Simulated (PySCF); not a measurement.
C2H8F2Si2, SMILES CC([SiH2]F)[SiH2]F. Heavy atoms are numbered as in [CH3:1][CH:2]([SiH2:3][F:4])[SiH2:5][F:6]. Hydrogens are named by the atom that carries them.

Coordinates come from a B3LYP-D3(BJ)/def2-SVP optimisation. The structure was generated by enumeration, and PubChem lists no compound with its InChIKey, so it may never have been made. The values are those of a single conformer.

Method: HF/def2-TZVP (PySCF).

ESP charges are fitted to the potential on shells at 1.4 to 2.0 van der Waals radii. Atomic charges (e), one atom of each kind:

```csv
atom,IAO,meta-Löwdin,ESP fit,Löwdin,Mulliken
C1 (CH3),-0.35,___,-0.47,-0.29,-0.37
C2 (CH),-0.75,-0.61,-0.12,-0.48,-0.36
Si3 (SiH2),1.27,1.11,0.58,0.32,0.69
F4,-0.60,-0.57,-0.31,-0.09,-0.44
H on C1,0.12,___,0.14,0.12,0.13
H on C2,0.14,___,0.08,0.16,0.10
H on Si3,-0.19,-0.15,-0.11,-0.05,-0.07
```

Question: What belongs in the gaps? (Estimate from the structure and the level; the computed values follow.)

Answer: 
- C1 (CH3), meta-Löwdin: -0.26
- H on C1, meta-Löwdin: 0.10
- H on C2, meta-Löwdin: 0.11

Question: Give the Mayer and Wiberg (Löwdin basis) orders of the bonds. (The exact figures need the calculation; the answer reports its results.)

Answer: 
```json
[
 {"bond": "C1–C2", "Mayer": "0.95", "Wiberg": "1.25"},
 {"bond": "C2–Si3", "Mayer": "0.98", "Wiberg": "1.09"},
 {"bond": "Si3–F4", "Mayer": "0.92", "Wiberg": "1.57"},
 {"bond": "C2–Si5", "Mayer": "0.97", "Wiberg": "1.08"},
 {"bond": "Si5–F6", "Mayer": "0.92", "Wiberg": "1.57"}
]
```
